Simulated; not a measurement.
Mo3+, 39 electrons, occupied as [Kr] 4d3. All-electron calculation, scalar-relativistic Kohn-Sham, SCAN, spin-unpolarised, spherical densities, finite nucleus; meta-GGA in the generalised Kohn-Sham scheme; Fermi nuclear charge, rms radius 4.4091 fm. Program: a radial shooting solver on a logarithmic mesh with Libxc functionals.

Local quantities along the radius. ELF = 1/(1 + alpha^2) is the electron localisation function; alpha = (tau - tau_W)/tau_unif compares the Pauli kinetic energy density with that of the uniform gas; r v_xc is r times the local exchange-correlation potential (hartree bohr, multiplicative part alone). tau is taken from the large components.

| r (bohr) | ELF | alpha | r v_xc |
|---|---|---|---|
| 0.002449 | 0.999 | 0.02253 | -0.1406 |
| 0.003266 | 0.999 | 0.02418 | -0.1712 |
| 0.004322 | 0.999 | 0.02694 | -0.2088 |
| 0.005764 | 0.999 | 0.03163 | -0.2565 |
| 0.007688 | 0.998 | 0.03954 | -0.3139 |
| 0.01025 | 0.997 | 0.05355 | -0.3805 |
| 0.01368 | 0.994 | 0.08033 | -0.4545 |
| 0.01824 | 0.982 | 0.1369 | -0.5350 |
| 0.02433 | 0.932 | 0.2696 | -0.6342 |
| 0.03245 | 0.739 | 0.5950 | -0.7777 |
| 0.04293 | 0.410 | 1.198 | -0.9939 |
| 0.05726 | 0.315 | 1.474 | -0.7032 |
| 0.07637 | 0.531 | 0.9404 | -0.7352 |
| 0.1019 | 0.753 | 0.5730 | -1.045 |
| 0.1359 | 0.717 | 0.6283 | -1.170 |
| 0.1812 | 0.374 | 1.293 | -1.201 |
| 0.2417 | 0.340 | 1.392 | -1.081 |
| 0.3223 | 0.691 | 0.6693 | -1.433 |
| 0.4265 | 0.773 | 0.5423 | -1.472 |
| 0.5688 | 0.463 | 1.078 | -1.156 |
| 0.7587 | 0.195 | 2.034 | -0.9801 |
| 1.012 | 0.673 | 0.6975 | -1.315 |
| 1.35 | 0.755 | 0.5697 | -1.291 |
| 1.8 | 0.442 | 1.123 | -1.550 |
| 2.401 | 0.097 | 3.042 | -0.5380 |
| 3.202 | 0.012 | 9.171 | -0.3723 |
| 4.237 | 0.001 | 35.63 | -0.1837 |
| 5.651 | 0.000 | 281.9 | -0.05219 |

On this mesh the ELF has minima near r = 0.057, 0.21, 0.76 bohr, which separate the shells, and maxima near 0.12 (0.77), 0.43 (0.77), 1.2 (0.77).

Self-consistent cycle (total energy in hartree, residual of the potential): 1: -4039.815505, 9e+00; 2: -4045.435183, 5e+00; 3: -4047.613526, 8e-01; 4: -4047.641171, 4e-01; 5: -4047.666433, 3e-02; 6: -4047.665733, 1e-02; 7: -4047.665305, 2e-03; 8: -4047.665292, 5e-04; 9: -4047.665290, 2e-04; 10: -4047.665290, 4e-05; 11: -4047.665290, 3e-05; 12: -4047.665291, 2e-05; 13: -4047.665291, 2e-06.

Timing: the run behind this took 0.12 s of wall time on one thread (processor not recorded).
